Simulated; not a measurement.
Reading a saddle point

A first-order saddle point of CH₆InNO, singlet, PBE0-D4/def2-TZVP, with one imaginary mode of 833i cm⁻¹:

```tsv
atom	x (Å)	y (Å)	z (Å)
In1	0.1174	-0.3397	-0.4321
O2	-0.2204	1.8880	0.0098
N3	-0.2866	0.6420	-2.0512
H4	-0.2851	1.6961	-1.1063
C5	0.3719	-1.4893	1.3153
H6	-1.0321	2.2731	0.3482
H7	0.0940	0.3766	-2.9510
H8	-0.5828	-1.5689	1.8366
H9	0.7311	-2.4872	1.0681
H10	1.0928	-0.9906	1.9626
```

Computed with an electronic-structure code (basis: def2-TZVPP and def2-QZVPP); correlated methods freeze the cores. Filled d shells of the heavier atoms are correlated. Core potentials replace the inner electrons of the atoms past krypton. The def2 sets are not built for correlating such inner shells, so the correlated values are less sure here. Extrapolation: Hartree–Fock as exp(−7.88 √X), correlation as X^−2.97.

Which contacts change along the imaginary mode, and what lies on either side? (A judgement: the text doesn't fix the answer.)

Computed: The step is CH₆InNO ([CH3][In]([NH2])[OH]) → CH₄InN ([CH3][In][NH]) + H₂O (still joined by a long In–O bond), with the molecules in contact on both sides. Shortening one way: O2–H4; lengthening the same way: In1–O2, N3–H4.
| pair | one side (Å) | saddle (Å) | other side (Å) |
| --- | --- | --- | --- |
| O2–H4 | 3.24 | 1.13 | 1.00 |
| In1–O2 | 2.00 | 2.30 | 2.47 |
| N3–H4 | 1.01 | 1.42 | 1.79 |

Which side is lower, and how far does the saddle lie above each? (An estimate is asked for; the value comes from the calculation.)

The calculation gives: The side with In1–O2, N3–H4 short is lower by 167.3 kJ/mol; the saddle lies 182.1 kJ/mol above it and 14.8 kJ/mol above the other (CCSD(T) at an estimated basis limit (MP2 extrapolated from triple and quadruple zeta, plus CCSD(T) − MP2 in triple zeta); electronic energies).

T1 diagnostic: at most 0.022.

Labels in which every atom is bracketed show which atoms are joined, not bond orders.

For scale, one of the runs: CCSD(T)/def2-TZVPP, 227 basis functions, launched by `dft run in.yaml --threads 4 --pin off --events-out ev --progress --plain --max-ram 9574MiB`. Time: 2.6 min of wall clock on 4 CPU threads of an Arm Neoverse V1; the host was shared. Peak host memory: 4.3 GiB.
